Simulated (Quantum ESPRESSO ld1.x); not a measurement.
Question: Species: the astatine ion At65+. Configuration: [Ar] 3d2 (the NIST ground configuration). Calculated with ld1.x of Quantum ESPRESSO 7.5: non-relativistic Kohn-Sham, LDA (Slater exchange, Perdew-Wang correlation), spin-polarised, spherical densities, point nucleus; open shells are filled with parallel spins first; relativity is left out, which matters for an element this heavy. Some entries of the table are withheld. Estimate them.

orbital,occ.,eigenvalue (hartree),<r> (bohr),<1/r> (bohr^-1)
1s up,1,-3308.9218,0.01781,84.41
1s down,1,-3308.9022,0.01781,84.41
2s up,1,-708.1016,0.07417,20.11
2s down,1,-707.5292,0.07414,20.12
2p up,3,-690.9711,(1),20.11
2p down,3,-690.5453,(2),20.12
3s up,1,-282.7513,0.1761,8.381
3s down,1,-282.2758,0.1763,8.370
3p up,3,-275.7806,0.1661,8.343
3p down,3,-275.2566,0.1663,8.331
3d up,2,-264.4132,0.1427,(3)
3d down,0,-263.7214,0.1428,(4)

Answer: 
(1) 2p up <r> (bohr): 0.06258
(2) 2p down <r> (bohr): 0.06255
(3) 3d up <1/r> (bohr^-1): 8.245
(4) 3d down <1/r> (bohr^-1): 8.238

Run time: the run behind this needed 0.63 s of wall time on one thread (processor not recorded).
